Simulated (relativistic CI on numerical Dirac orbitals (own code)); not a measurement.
# Electric-dipole lines of Mt85+

Computed by Dirac-Coulomb-Breit CI, separate exchange-only KLI orbitals for each configuration, model QED (radiative potential, 1s self-energy scaled to tabulated hydrogen-like ionisation energies), unscaled Slater integrals (own radial code, finite nucleus).

Configurations in the expansion (outside the closed core [Ne]): 3s²3p⁶3d⁶, 3s²3p⁵3d⁷, 3s²3p⁴3d⁸, 3s3p⁶3d⁷, 3p⁶3d⁸, 3s3p⁵3d⁸, 3s²3p⁶3d⁵4s, 3s²3p⁶3d⁵4p, 3s²3p⁴3d⁷4s, 3s²3p⁶3d⁵4d, 3s²3p⁵3d⁶4s, 3s²3p⁶3d⁵4f, 3s²3p⁴3d⁷4p, 3s²3p⁶3d⁴4s², 3s²3p⁵3d⁶4p, 3s²3p⁴3d⁷4d, 3s²3p⁶3d⁴4s4p, 3s3p⁵3d⁷4s, 3s²3p⁶3d⁵5s, 3s²3p⁵3d⁵4s², 3s3p⁶3d⁶4s, 3s²3p⁶3d⁵5p, 3s²3p⁶3d⁵5f, 3p⁶3d⁷4s, 3s3p⁶3d⁶4p, 3s3p⁶3d⁵4s², 3s²3p⁶3d⁵6s, 3p⁶3d⁷4p, 3p⁶3d⁶4s². Levels of other configurations are missing.

```csv
λ vac (Å),Lower,Upper,A (s⁻¹),log gf,S velocity/length
2.4174,3s²3p⁶3d⁶ ³F4 [1],3s²3p⁵3d⁶4s ³D°3 [382],1.40e+14,-0.07,0.99
2.4253,3s²3p⁶3d⁶ ³P2 [2],3s²3p⁵3d⁶4s ³P°2 [381],1.51e+14,-0.18,0.98
2.4261,3s²3p⁶3d⁶ ³F4 [1],3s²3p⁵3d⁶4s ³D°3 [376],1.00e+14,-0.21,0.98
2.4303,3s²3p⁶3d⁶ ³F4 [1],3s²3p⁵3d⁶4s ³F°4 [375],1.05e+14,-0.08,0.98
2.4450,3s²3p⁶3d⁶ ³F4 [1],3s²3p⁵3d⁶4s ³F°4 [371],1.29e+14,0.02,0.98
2.4488,3s²3p⁶3d⁶ ³P2 [2],3s²3p⁵3d⁶4s ³D°3 [372],1.70e+14,0.03,0.98
2.4491,3s²3p⁶3d⁶ ³F4 [1],3s²3p⁵3d⁶4s ⁵F°5 [368],8.54e+13,-0.07,0.99
2.4528,3s²3p⁶3d⁶ ³F4 [1],3s²3p⁵3d⁶4s ³G°5 [366],1.32e+14,0.12,0.98
2.6283,3s²3p⁶3d⁶ ³F4 [1],3s²3p⁶3d⁵4p ³F°4 [266],6.03e+13,-0.25,0.99
2.6326,3s²3p⁶3d⁶ ³H6 [6],3s²3p⁶3d⁵4p ³H°6 [391],8.38e+13,0.05,0.99
2.6354,3s²3p⁶3d⁶ ³F4 [1],3s²3p⁶3d⁵4p ³G°5 [256],4.67e+13,-0.27,0.98
4.0996,3s²3p⁶3d⁶ ¹I6 [21],3s²3p⁵3d⁷ ³G°5 [174],1.20e+14,0.52,0.91
4.0997,3s²3p⁶3d⁶ ³H5 [19],3s²3p⁵3d⁷ ³F°4 [173],8.20e+13,0.27,0.91
4.1241,3s²3p⁵3d⁷ ³I°7 [51],3s²3p⁴3d⁸ ³H6 [217],1.72e+14,0.76,0.93
4.1301,3s²3p⁶3d⁶ ³H6 [6],3s²3p⁵3d⁷ ³G°5 [152],1.16e+14,0.52,0.91
4.1327,3s²3p⁶3d⁶ ³G5 [8],3s²3p⁵3d⁷ ³G°5 [152],5.28e+13,0.17,0.94
4.1385,3s²3p⁶3d⁶ ⁵D4 [4],3s²3p⁵3d⁷ ³F°4 [151],5.81e+13,0.13,0.94
4.1393,3s²3p⁶3d⁶ ¹G4 [12],3s²3p⁵3d⁷ ³F°3 [156],1.11e+14,0.30,0.92
4.1403,3s²3p⁶3d⁶ ⁵D3 [5],3s²3p⁵3d⁷ ³F°4 [151],4.86e+13,0.05,0.96
4.1535,3s²3p⁶3d⁶ ³G5 [8],3s²3p⁵3d⁷ ³F°4 [151],4.67e+13,0.04,0.91
4.1696,3s²3p⁶3d⁶ ¹I6 [21],3s²3p⁵3d⁷ ³I°6 [165],6.68e+13,0.35,0.93
4.3343,3s²3p⁵3d⁷ ⁵G°6 [29],3s3p⁶3d⁷ ⁵F5 [160],1.27e+14,0.59,0.95
11.615,3s²3p⁶3d⁶ ³F4 [1],3s²3p⁵3d⁷ ³D°3 [39],1.13e+13,0.20,0.78
11.626,3s²3p⁶3d⁶ ⁵D4 [4],3s²3p⁵3d⁷ ³G°3 [66],6.54e+12,-0.03,0.80
11.641,3s²3p⁶3d⁶ ³H6 [6],3s²3p⁵3d⁷ ³G°5 [69],1.01e+13,0.36,0.77
11.646,3s²3p⁶3d⁶ ³G5 [8],3s²3p⁵3d⁷ ³F°4 [70],9.92e+12,0.26,0.78
11.823,3s²3p⁶3d⁶ ¹I6 [21],3s²3p⁵3d⁷ ¹H°5 [95],9.40e+12,0.34,0.77
11.860,3s²3p⁶3d⁶ ³F4 [1],3s²3p⁵3d⁷ ³F°4 [37],9.23e+12,0.24,0.87
12.064,3s²3p⁶3d⁶ ⁵D3 [5],3s²3p⁵3d⁷ ³D°3 [57],5.60e+12,-0.07,0.83
12.110,3s²3p⁶3d⁶ ³H6 [6],3s²3p⁵3d⁷ ³H°6 [60],5.63e+12,0.21,0.81
```

Terms are leading LS components. Brackets give the number of a level in order of energy, since labels repeat. The list gives strong lines, with weight on those to low levels, among the lowest 400 of 9726 levels, so that lines to higher ones, which can be the strongest, are missing. Levels whose partners in the same complex of configurations lie outside the list can be far off, and so can their lines. Rates are taken at the computed energies, electric ones in the length gauge. A velocity-to-length ratio far from 1 marks an uncertain rate.

At this charge energies of transitions that change n are usually good to better than 1 %, and those within a shell (Δn = 0) to a few per cent.

LS names give the leading component of a level, which can be under half, so a name can repeat, a term be missing and a line seem to break the LS rules.

Time and hardware: the calculation behind this took 19 s (wall time) on one thread (processor not recorded).
